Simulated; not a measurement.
Species: K+. Configuration: [Ar] (the NIST ground configuration).

Method: Dirac Kohn-Sham, BLYP, spin-unpolarised, spherical densities, finite nucleus; Fermi nuclear charge, rms radius 3.4349 fm; computed with a radial shooting solver on a logarithmic mesh with Libxc functionals.

Energy parts (Ry):
| part | energy |
|---|---|
| total | -1204.30472 |
| kinetic | 1212.73422 |
| electron-nucleus | -2858.79987 |
| Hartree | 508.72432 |
| exchange-correlation | -66.96339 |

Orbitals (lengths in bohr, moments of r in powers of bohr):
orbital	occ.	eigenvalue (Ry)	<r^2>
1s1/2	2	-259.4289	0.008836
2s1/2	2	-26.42004	0.1783
2p1/2	2	-21.19075	0.1511
2p3/2	4	-20.97781	0.1531
3s1/2	2	-3.03279	1.858
3p1/2	2	-1.83160	2.407
3p3/2	4	-1.81165	2.437

The highest occupied level is 3p3/2 at -24.649 eV. Summed over all electrons, <r^2> = 19.57 bohr^2, which gives a Langevin (diamagnetic) susceptibility term of -15.5 x 10^-6 cm^3/mol. The density falls to 0.001 e/bohr^3 at r = 3.33 bohr.

Time and hardware: the calculation behind this took 0.1 s on one thread (processor not recorded).
